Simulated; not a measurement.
CH₃AlBF₂NO from Hartree–Fock to CCSD(T)

```xyz
10

O     0.985   -1.358   -1.484
C     0.494   -0.551   -0.622
Al    0.937    0.723    0.939
F     1.397   -0.124    2.297
N    -0.954    0.706    0.658
B    -1.035   -0.187   -0.388
F    -2.078   -0.660   -1.085
H     0.298   -1.776   -2.037
H     1.706    2.072    0.635
H    -1.751    1.154    1.086
```

The species carries charge 0 and has multiplicity 1. The bonds changed during the relaxation, so this is another structure than the one it started from. All single points use the PBE0-D4/def2-TZVP geometry. It is one conformer, not always the lowest. Frozen core, restricted reference. CBS rows extrapolate triple and quadruple zeta; past MP2 they add the triple-zeta difference.

```json
{"basis": "def2-SVP", "HF (Eh)": "-634.17632", "MP2 corr.": "-0.97494", "CCSD corr.": "?", "(T)": "-0.02651", "CCSD(T) total": "?"}
{"basis": "def2-TZVPP", "HF (Eh)": "?", "MP2 corr.": "?", "CCSD corr.": "?", "(T)": "-0.04794", "CCSD(T) total": "?"}
{"basis": "def2-QZVPP", "HF (Eh)": "-634.77022", "MP2 corr.": "-1.35493", "CCSD corr.": "–", "(T)": "–", "CCSD(T) total": "–"}
{"basis": "CBS(def2)", "HF (Eh)": "-634.77374", "MP2 corr.": "-1.43256", "CCSD corr.": "-1.45651", "(T)": "as TZ", "CCSD(T) total": "-636.27819"}
```

Problem. Fill in the withheld values. (Best estimate.)

Solution. The program gave: def2-SVP CCSD corr.: -1.01022; def2-SVP CCSD(T) total: -635.21305; def2-TZVPP HF (Eh): -634.74466; def2-TZVPP MP2 corr.: -1.25014; def2-TZVPP CCSD corr.: -1.27409; def2-TZVPP CCSD(T) total: -636.06669.

Wall-clock times of runs on this molecule (10 atoms): PBE0-D4/def2-SVP single point, 0.75 s; PBE0-D4/def2-TZVPP single point, 2 s; PBE0-D4/def2-QZVPP single point, 5.5 s; MP2/def2-QZVPP single point, 15 s; PBE0-D4/def2-TZVP vibrational analysis, 93 s; CCSD(T)/def2-TZVPP single point, 1.9 min. They ran on 4 threads of AMD EPYC 9R45. The hosts were shared with other jobs. The program was a development build.
